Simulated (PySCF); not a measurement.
PySCF input (M06-2X/def2-TZVPD):

```python
from pyscf import gto, scf, dft

mol = gto.M(
    atom='''
    Si   -0.00000000   -0.00000000   -1.07781535
    Cl    0.00000000    0.00000000    0.88761264
    ''',
    basis='def2-tzvpd',
    charge=1,
    spin=0,
    verbose=4,
)

mf = dft.RKS(mol, xc='m062x').density_fit(auxbasis='def2-universal-jkfit')
mf.grids.level = 4
mf.conv_tol = 1e-9
mf.max_cycle = 100
mf.max_memory = 1500
mf.kernel()
if not mf.converged:
    mf = mf.newton()
    mf.kernel(mf.make_rdm1())
mf.analyze()
```

Output:

```
PySCF version 2.14.0

[INPUT] verbose = 4
[INPUT] num. atoms = 2
[INPUT] num. electrons = 30
[INPUT] charge = 1
[INPUT] spin (= nelec alpha-beta = 2S) = 0
[INPUT] symmetry False subgroup None
[INPUT] Mole.unit = angstrom
[INPUT] Symbol           X                Y                Z      unit          X                Y                Z       unit  Magmom
[INPUT]  1 Si     0.000000000000   0.000000000000  -1.077815350000 AA    0.000000000000   0.000000000000  -2.036775824352 Bohr   0.0
[INPUT]  2 Cl     0.000000000000   0.000000000000   0.887612640000 AA    0.000000000000   0.000000000000   1.677344794302 Bohr   0.0

nuclear repulsion = 64.0797713473899
number of shells = 31
number of NR pGTOs = 141
number of NR cGTOs = 89
basis = def2-tzvpd
ecp = {}

******** <class 'pyscf.df.df_jk.DFRKS'> ********
method = DFRKS
initial guess = minao
damping factor = 0
level_shift factor = 0
DIIS = <class 'pyscf.scf.diis.CDIIS'>
diis_start_cycle = 1
diis_space = 8
diis_damp = 0
SCF conv_tol = 1e-09
SCF conv_tol_grad = None
SCF max_cycles = 100
direct_scf = False
XC library pyscf.dft.libxc version 7.1.2
    S. Lehtola, C. Steigemann, M. J. T. Oliveira, and M. A. L. Marques,  SoftwareX 7, 1–5 (2018)
XC functionals = m062x
    Y. Zhao and D. G. Truhlar,  Theor. Chem. Acc. 120, 215 (2008)
    Y. Zhao and D. G. Truhlar,  Theor. Chem. Acc. 120, 215 (2008)
radial grids:
    Treutler-Ahlrichs [JCP 102, 346 (1995); DOI:10.1063/1.469408] (M4) radial grids

becke partition: Becke, JCP 88, 2547 (1988); DOI:10.1063/1.454033
pruning grids: <function nwchem_prune>
grids dens level: 4
symmetrized grids: False
atomic radii adjust function: <function treutler_atomic_radii_adjust>
small_rho_cutoff = 0
Set gradient conv threshold to 3.16228e-05
Initial guess from minao.
tot grids = 57608
******** <class 'pyscf.df.df.DF'> ********
auxbasis = def2-universal-jkfit
init E= -749.747640599872
  HOMO = -0.326818860648928  LUMO = -0.0949116520821314  gap/eV = 6.31052
cycle= 1 E= -749.330349954144  delta_E= 0.417  |g|= 0.352  |ddm|= 1.09
  HOMO = -0.652235529632769  LUMO = -0.377698665714614  gap/eV = 7.47053
cycle= 2 E= -749.330293867271  delta_E= 5.61e-05  |g|= 0.425  |ddm|= 0.953
  HOMO = -0.650022977991398  LUMO = -0.335163856072482  gap/eV = 8.56775
cycle= 3 E= -749.382003082509  delta_E= -0.0517  |g|= 0.0495  |ddm|= 0.386
  HOMO = -0.636132028382754  LUMO = -0.321382538122754  gap/eV = 8.56477
cycle= 4 E= -749.382376992142  delta_E= -0.000374  |g|= 0.0104  |ddm|= 0.0667
  HOMO = -0.634952786943202  LUMO = -0.319190586214922  gap/eV = 8.59233
cycle= 5 E= -749.38239817067  delta_E= -2.12e-05  |g|= 0.00226  |ddm|= 0.0121
  HOMO = -0.634824486704456  LUMO = -0.318995962515614  gap/eV = 8.59413
cycle= 6 E= -749.382399709755  delta_E= -1.54e-06  |g|= 0.000725  |ddm|= 0.00438
  HOMO = -0.634929469840419  LUMO = -0.319099869189754  gap/eV = 8.59416
cycle= 7 E= -749.382399868159  delta_E= -1.58e-07  |g|= 0.00013  |ddm|= 0.000795
  HOMO = -0.63493944049014  LUMO = -0.31911066044532  gap/eV = 8.59414
cycle= 8 E= -749.382399878956  delta_E= -1.08e-08  |g|= 2.69e-05  |ddm|= 0.000386
  HOMO = -0.634940018266324  LUMO = -0.319112251322772  gap/eV = 8.59411
cycle= 9 E= -749.382399879302  delta_E= -3.47e-10  |g|= 3.94e-06  |ddm|= 4.99e-05
  HOMO = -0.634940214730015  LUMO = -0.319112424834856  gap/eV = 8.59411
Extra cycle  E= -749.382399879308  delta_E= -5.34e-12  |g|= 3.46e-06  |ddm|= 7.13e-06
converged SCF energy = -749.382399879308
**** SCF Summaries ****
Total Energy =                        -749.382399879307627
Nuclear Repulsion Energy =              64.079771347389851
One-electron Energy =                -1155.485629091114788
Two-electron Energy =                  342.023457864417310
Two-electron Coulomb Energy =          390.870854801630287
DFT Exchange-Correlation Energy =      -48.847396937212991
HOMO-LUMO gap [eV] =                     8.594111906680633
**** MO energy ****
MO #1   energy= -102.916842589076  occ= 2
MO #2   energy= -67.3872278098579  occ= 2
MO #3   energy= -10.0799792058909  occ= 2
MO #4   energy= -7.79890263142991  occ= 2
MO #5   energy= -7.79769016809826  occ= 2
MO #6   energy= -7.79769016809822  occ= 2
MO #7   energy= -5.91639201403939  occ= 2
MO #8   energy= -4.22263284488166  occ= 2
MO #9   energy= -4.22263284488161  occ= 2
MO #10  energy= -4.22007175089894  occ= 2
MO #11  energy= -1.20159193737197  occ= 2
MO #12  energy= -0.819892163596325 occ= 2
MO #13  energy= -0.671549004844357 occ= 2
MO #14  energy= -0.671549004844351 occ= 2
MO #15  energy= -0.634940214730015 occ= 2
MO #16  energy= -0.319112424834856 occ= 0
MO #17  energy= -0.319112424834843 occ= 0
MO #18  energy= -0.186863876830767 occ= 0
MO #19  energy= -0.139994566037505 occ= 0
MO #20  energy= -0.0960412950774742 occ= 0
MO #21  energy= -0.0960398237887623 occ= 0
MO #22  energy= -0.0940574436007517 occ= 0
MO #23  energy= -0.0940574436007345 occ= 0
MO #24  energy= -0.0837453468261826 occ= 0
MO #25  energy= -0.0547503975052697 occ= 0
MO #26  energy= -0.0547503975052337 occ= 0
MO #27  energy= -0.0497396287795872 occ= 0
MO #28  energy= 0.0119927769791168 occ= 0
MO #29  energy= 0.0372136856797702 occ= 0
MO #30  energy= 0.0372136856797929 occ= 0
MO #31  energy= 0.0407257539187013 occ= 0
MO #32  energy= 0.0407266735141084 occ= 0
MO #33  energy= 0.0715441069936677 occ= 0
MO #34  energy= 0.0845836376689312 occ= 0
MO #35  energy= 0.0845836376689403 occ= 0
MO #36  energy= 0.10965471320776   occ= 0
MO #37  energy= 0.109658245391795  occ= 0
MO #38  energy= 0.142589563443998  occ= 0
MO #39  energy= 0.207015763643651  occ= 0
MO #40  energy= 0.207015763643704  occ= 0
MO #41  energy= 0.250283925653603  occ= 0
MO #42  energy= 0.269894468952569  occ= 0
MO #43  energy= 0.372500940978539  occ= 0
MO #44  energy= 0.372500940978581  occ= 0
MO #45  energy= 0.419582546966792  occ= 0
MO #46  energy= 0.419590722478788  occ= 0
MO #47  energy= 0.441223625102913  occ= 0
MO #48  energy= 0.441223625102943  occ= 0
MO #49  energy= 0.45330388153925   occ= 0
MO #50  energy= 0.558130104892488  occ= 0
MO #51  energy= 0.742956063749923  occ= 0
MO #52  energy= 0.742956063749925  occ= 0
MO #53  energy= 0.774465146885572  occ= 0
MO #54  energy= 0.774487826530419  occ= 0
MO #55  energy= 0.802544534325663  occ= 0
MO #56  energy= 0.804737485847509  occ= 0
MO #57  energy= 0.80474369385915   occ= 0
MO #58  energy= 0.819756515426068  occ= 0
MO #59  energy= 0.819756515426078  occ= 0
MO #60  energy= 0.966292072299415  occ= 0
MO #61  energy= 0.966292072299425  occ= 0
MO #62  energy= 0.986973739551435  occ= 0
MO #63  energy= 1.06255022081785   occ= 0
MO #64  energy= 1.10118908738059   occ= 0
MO #65  energy= 1.1011890873806    occ= 0
MO #66  energy= 1.42452238815544   occ= 0
MO #67  energy= 1.71674337706688   occ= 0
MO #68  energy= 1.71678129544686   occ= 0
MO #69  energy= 1.74701210497618   occ= 0
MO #70  energy= 1.74701210497619   occ= 0
MO #71  energy= 1.78659683335739   occ= 0
MO #72  energy= 1.85808134695119   occ= 0
MO #73  energy= 1.8580813469512    occ= 0
MO #74  energy= 1.93190253249026   occ= 0
MO #75  energy= 1.93191591755573   occ= 0
MO #76  energy= 2.08741310131424   occ= 0
MO #77  energy= 2.08741310131427   occ= 0
MO #78  energy= 2.20313783123115   occ= 0
MO #79  energy= 2.26414145596536   occ= 0
MO #80  energy= 2.26414145596541   occ= 0
MO #81  energy= 2.65745739728924   occ= 0
MO #82  energy= 5.79805580433296   occ= 0
MO #83  energy= 5.79805580433299   occ= 0
MO #84  energy= 6.09786989110864   occ= 0
MO #85  energy= 9.73503874032307   occ= 0
MO #86  energy= 10.6141681776782   occ= 0
MO #87  energy= 10.6141681776782   occ= 0
MO #88  energy= 11.0346008399195   occ= 0
MO #89  energy= 24.9312252918523   occ= 0
 ** Mulliken pop on meta-lowdin orthogonal AOs  **
 ** Mulliken pop  **
pop of  0 Si 1s           1.99999
pop of  0 Si 2s           1.99970
pop of  0 Si 3s           1.85324
pop of  0 Si 4s           0.00952
pop of  0 Si 5s           0.00083
pop of  0 Si 6s           0.00075
pop of  0 Si 2px          1.99992
pop of  0 Si 2py          1.99992
pop of  0 Si 2pz          1.99995
pop of  0 Si 3px          0.20363
pop of  0 Si 3py          0.20363
pop of  0 Si 3pz          0.67953
pop of  0 Si 4px          0.00516
pop of  0 Si 4py          0.00516
pop of  0 Si 4pz          0.01620
pop of  0 Si 5px          0.00018
pop of  0 Si 5py          0.00018
pop of  0 Si 5pz          0.00113
pop of  0 Si 6px          0.00001
pop of  0 Si 6py          0.00001
pop of  0 Si 6pz          0.00004
pop of  0 Si 3dxy         0.00000
pop of  0 Si 3dyz         0.01246
pop of  0 Si 3dz^2        0.01441
pop of  0 Si 3dxz         0.01246
pop of  0 Si 3dx2-y2      0.00000
pop of  0 Si 4dxy         0.00000
pop of  0 Si 4dyz         0.00139
pop of  0 Si 4dz^2        0.00054
pop of  0 Si 4dxz         0.00139
pop of  0 Si 4dx2-y2      0.00000
pop of  0 Si 5dxy         0.00000
pop of  0 Si 5dyz         0.00033
pop of  0 Si 5dz^2        0.00124
pop of  0 Si 5dxz         0.00033
pop of  0 Si 5dx2-y2      0.00000
pop of  0 Si 4f-3         0.00000
pop of  0 Si 4f-2         0.00000
pop of  0 Si 4f-1         0.00121
pop of  0 Si 4f+0         0.00075
pop of  0 Si 4f+1         0.00121
pop of  0 Si 4f+2         0.00000
pop of  0 Si 4f+3         0.00000
pop of  1 Cl 1s           1.99999
pop of  1 Cl 2s           1.99975
pop of  1 Cl 3s           1.83557
pop of  1 Cl 4s           0.00157
pop of  1 Cl 5s           0.00112
pop of  1 Cl 6s           0.00034
pop of  1 Cl 2px          1.99998
pop of  1 Cl 2py          1.99998
pop of  1 Cl 2pz          1.99997
pop of  1 Cl 3px          1.76130
pop of  1 Cl 3py          1.76130
pop of  1 Cl 3pz          1.55457
pop of  1 Cl 4px          0.00212
pop of  1 Cl 4py          0.00212
pop of  1 Cl 4pz          0.00691
pop of  1 Cl 5px          0.00064
pop of  1 Cl 5py          0.00064
pop of  1 Cl 5pz          0.00067
pop of  1 Cl 6px          0.00032
pop of  1 Cl 6py          0.00032
pop of  1 Cl 6pz          0.00024
pop of  1 Cl 7px          0.00013
pop of  1 Cl 7py          0.00013
pop of  1 Cl 7pz          0.00024
pop of  1 Cl 3dxy         0.00000
pop of  1 Cl 3dyz         0.00971
pop of  1 Cl 3dz^2        0.01821
pop of  1 Cl 3dxz         0.00971
pop of  1 Cl 3dx2-y2      0.00000
pop of  1 Cl 4dxy         0.00000
pop of  1 Cl 4dyz         0.00086
pop of  1 Cl 4dz^2        0.00130
pop of  1 Cl 4dxz         0.00086
pop of  1 Cl 4dx2-y2      0.00000
pop of  1 Cl 5dxy         0.00000
pop of  1 Cl 5dyz         0.00003
pop of  1 Cl 5dz^2        0.00020
pop of  1 Cl 5dxz         0.00003
pop of  1 Cl 5dx2-y2      0.00000
pop of  1 Cl 4f-3         0.00000
pop of  1 Cl 4f-2         0.00000
pop of  1 Cl 4f-1         0.00062
pop of  1 Cl 4f+0         0.00153
pop of  1 Cl 4f+1         0.00062
pop of  1 Cl 4f+2         0.00000
pop of  1 Cl 4f+3         0.00000
 ** Mulliken atomic charges  **
charge of    0Si =      0.97360
charge of    1Cl =      0.02640

WARN: System has nonzero charge 1; the dipole moment is origin-dependent.
Location of origin: [0. 0. 0.]

Dipole moment(X, Y, Z, Debye): -0.00000,  0.00000, -3.51574
```
